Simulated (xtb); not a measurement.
xtb input (GFN1-xTB):

```bash
xtb mol.xyz --gfn 1 --sp --chrg 0 --uhf 2
```
mol.xyz:
```
2

I     -0.00000000    -0.00000000    -1.53486013
I      0.00000000     0.00000000     1.53486013
```

Output:

```
           -------------------------------------------------
          |                Calculation Setup                |
           -------------------------------------------------

           -------------------------------------------------
          |                 G F N 1 - x T B                 |
           -------------------------------------------------

        Reference                      10.1021/acs.jctc.7b00118
      * Hamiltonian:
        H0-scaling (s, p, d)           1.850000    2.250000    2.000000
        zeta-weighting                 0.000000
      * Dispersion:
        s8                             2.400000
        a1                             0.630000
        a2                             5.000000
        s9                             0.000000
      * Repulsion:
        kExp                           1.500000
        rExp                           1.000000
      * Coulomb:
        alpha                          2.000000
        third order                    atomic
        anisotropic                    false
      * Halogen bond correction:
        rad-scale                      1.300000
        damping                        0.440000

          ...................................................
          :                      SETUP                      :
          :.................................................:
          :  # basis functions                  20          :
          :  # atomic orbitals                  18          :
          :  # shells                            6          :
          :  # electrons                        14          :
          :  # halogen bonds                     0          :
          :  max. iterations                   250          :
          :  Hamiltonian                  GFN1-xTB          :
          :  restarted?                      false          :
          :  GBSA solvation                  false          :
          :  PC potential                    false          :
          :  electronic temp.          300.0000000     K    :
          :  accuracy                    1.0000000          :
          :  -> integral cutoff          0.2500000E+02      :
          :  -> integral neglect         0.1000000E-07      :
          :  -> SCF convergence          0.1000000E-05 Eh   :
          :  -> wf. convergence          0.2000000E-04 e    :
          :  Broyden damping             0.4000000          :
          :  net charge                          0          :
          :  unpaired electrons                  2          :
          ...................................................

 iter      E             dE          RMSdq      gap      omega  full diag
   1     -7.8239482 -0.782395E+01  0.108E+00    7.02       0.0  T
   2     -7.8239483 -0.248028E-07  0.645E-01    7.02       1.0  T
   3     -7.8239483 -0.138806E-07  0.139E-04    7.03     509.4  T
   4     -7.8239483 -0.266454E-14  0.798E-05    7.03     886.6  T

   *** convergence criteria satisfied after 4 iterations ***

         #    Occupation            Energy/Eh            Energy/eV
      -------------------------------------------------------------
         1        2.0000           -0.8841355             -24.0586
         2        2.0000           -0.8823480             -24.0099
         3        2.0000           -0.4822821             -13.1236
         4        2.0000           -0.4409183             -11.9980
         5        2.0000           -0.4409183             -11.9980
         6        1.5000           -0.4142980             -11.2736
         7        1.5000           -0.4142980             -11.2736
         8        1.0000           -0.3509548              -9.5500 (HOMO)
         9                         -0.0927351              -2.5235 (LUMO)
        10                         -0.0927351              -2.5235
        11                         -0.0830515              -2.2599
        12                         -0.0830515              -2.2599
        13                         -0.0682735              -1.8578
       ...                                ...                  ...
        18                          0.1001996               2.7266
      -------------------------------------------------------------
                  HL-Gap            0.2582197 Eh            7.0265 eV
             Fermi-level           -0.3180715 Eh           -8.6552 eV

 transition dipole moment (au) for excitation:           7           8
     X       Y       Z
  -0.0684  -0.0007   0.0000  total (au/Debye):    0.068   0.174
 dE (eV)             :    1.724
 oscillator strength :  0.27972E-03

 SCC (total)                   0 d,  0 h,  0 min,  0.004 sec
 SCC setup                      ...        0 min,  0.000 sec (  5.185%)
 Dispersion                     ...        0 min,  0.000 sec (  2.190%)
 classical contributions        ...        0 min,  0.000 sec (  1.074%)
 integral evaluation            ...        0 min,  0.001 sec ( 22.820%)
 iterations                     ...        0 min,  0.001 sec ( 29.767%)
 molecular gradient             ...        0 min,  0.001 sec ( 13.074%)
 printout                       ...        0 min,  0.001 sec ( 25.387%)

         :::::::::::::::::::::::::::::::::::::::::::::::::::::
         ::                     SUMMARY                     ::
         :::::::::::::::::::::::::::::::::::::::::::::::::::::
         :: total energy              -7.823656075222 Eh    ::
         :: gradient norm              0.015665560689 Eh/a0 ::
         :: HOMO-LUMO gap              7.026515890581 eV    ::
         ::.................................................::
         :: SCC energy                -7.823948267801 Eh    ::
         :: -> electrostatic           0.000018116561 Eh    ::
         :: repulsion energy           0.000842596209 Eh    ::
         :: dispersion energy         -0.000550403630 Eh    ::
         :: halogen bond corr.         0.000000000000 Eh    ::
         :: add. restraining           0.000000000000 Eh    ::
         :: total charge               0.000000000001 e     ::
         :::::::::::::::::::::::::::::::::::::::::::::::::::::

           -------------------------------------------------
          |                Property Printout                |
           -------------------------------------------------

    * Orbital Energies and Occupations

         #    Occupation            Energy/Eh            Energy/eV
      -------------------------------------------------------------
         1        2.0000           -0.8841355             -24.0586
         2        2.0000           -0.8823480             -24.0099
         3        2.0000           -0.4822821             -13.1236
         4        2.0000           -0.4409183             -11.9980
         5        2.0000           -0.4409183             -11.9980
         6        1.5000           -0.4142980             -11.2736
         7        1.5000           -0.4142980             -11.2736
         8        1.0000           -0.3509548              -9.5500 (HOMO)
         9                         -0.0927351              -2.5235 (LUMO)
        10                         -0.0927351              -2.5235
        11                         -0.0830515              -2.2599
        12                         -0.0830515              -2.2599
        13                         -0.0682735              -1.8578
        14                         -0.0682735              -1.8578
        15                         -0.0599654              -1.6317
        16                         -0.0209385              -0.5698
        17                         -0.0209385              -0.5698
        18                          0.1001996               2.7266
      -------------------------------------------------------------
                  HL-Gap            0.2582197 Eh            7.0265 eV
Note: The following floating-point exceptions are signalling: IEEE_DENORMAL
normal termination of xtb
             Fermi-level           -0.3180715 Eh           -8.6552 eV

  Mulliken/CM5 charges         n(s)   n(p)   n(d)
     1I     0.00000  0.00000   2.005  4.922  0.073
     2I    -0.00000 -0.00000   2.005  4.922  0.073

Wiberg/Mayer (AO) data.
largest (>0.10) Wiberg bond orders for each atom

 ---------------------------------------------------------------------------
     #   Z sym  total        # sym  WBO       # sym  WBO       # sym  WBO
 ---------------------------------------------------------------------------
     1  53 I    0.972 --     2 I    0.972
     2  53 I    0.972 --     1 I    0.972
 ---------------------------------------------------------------------------

Topologies differ in total number of bonds
Writing topology from bond orders to xtbtopo.mol

 dipole moment from electron density (au)
     X       Y       Z
  -0.0000  -0.0000  -0.0000  total (Debye):    0.000

           -------------------------------------------------
          | TOTAL ENERGY               -7.823656075222 Eh   |
          | GRADIENT NORM               0.015665560689 Eh/α |
          | HOMO-LUMO GAP               7.026515890581 eV   |
           -------------------------------------------------

------------------------------------------------------------------------
------------------------------------------------------------------------
 total:
 SCF:
```
